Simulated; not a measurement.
Rn54+, 32 electrons, occupied as [Ar] 3d10 4s2 4p2. All-electron calculation, scalar-relativistic Kohn-Sham, LB94 model potential, spin-polarised, spherical densities, finite nucleus; open shells are filled with parallel spins first (spin-orbit coupling, left out, can overturn this in heavy ions); Fermi nuclear charge, rms radius 5.6915 fm. Program: a radial shooting solver on a logarithmic mesh with Libxc functionals.

Normalised radial functions P(r) = r R(r), r in bohr:

r	3p down	4s down	4p up
0.0008358	0.0123	0.2446	0.0074
0.001054	0.0180	0.2866	0.0108
0.00134	0.0265	0.3353	0.0160
0.001703	0.0391	0.3889	0.0236
0.002148	0.0569	0.4438	0.0343
0.002731	0.0836	0.5013	0.0504
0.003472	0.1223	0.5550	0.0737
0.004378	0.1759	0.5965	0.1059
0.005566	0.2540	0.6189	0.1529
0.007075	0.3627	0.6069	0.2181
0.008923	0.5041	0.5474	0.3028
0.01134	0.6937	0.4194	0.4158
0.01442	0.9270	0.2116	0.5536
0.01819	1.1809	-0.0649	0.7013
0.02312	1.4369	-0.4029	0.8451
0.02939	1.6169	-0.7285	0.9344
0.03706	1.6196	-0.9270	0.9052
0.04712	1.3258	-0.8792	0.6816
0.0599	0.6425	-0.4739	0.2164
0.07554	-0.3609	0.2235	-0.4151
0.09603	-1.5357	0.9984	-1.0512
0.1221	-2.4567	1.3598	-1.3183
0.1552	-2.7384	0.8919	-0.8889
0.1957	-2.3080	-0.3036	0.1823
0.2488	-1.4377	-1.6277	1.4443
0.3163	-0.6326	-2.1556	2.0786
0.3989	-0.1922	-1.6886	1.7699
0.5071	-0.0337	-0.8128	0.9423
0.6446	-0.0031	-0.2281	0.2982
0.8129	-0.0001	-0.0362	0.0544
1.033	0.0000	-0.0025	0.0044

3p down: eigenvalue -6550.7 eV, 1 radial node at r = 0.0700 bohr, <r> = 0.162 bohr, 90 % of the charge inside 0.242 bohr. 4s down: eigenvalue -3584.1 eV, 3 radial nodes at r = 0.0173, 0.0706, 0.186 bohr, <r> = 0.317 bohr, 90 % of the charge inside 0.448 bohr. 4p up: eigenvalue -3293.7 eV, 2 radial nodes at r = 0.0652, 0.189 bohr, <r> = 0.329 bohr, 90 % of the charge inside 0.468 bohr.

Time and hardware: the calculation behind this took 0.27 s of wall time on one thread (processor not recorded).
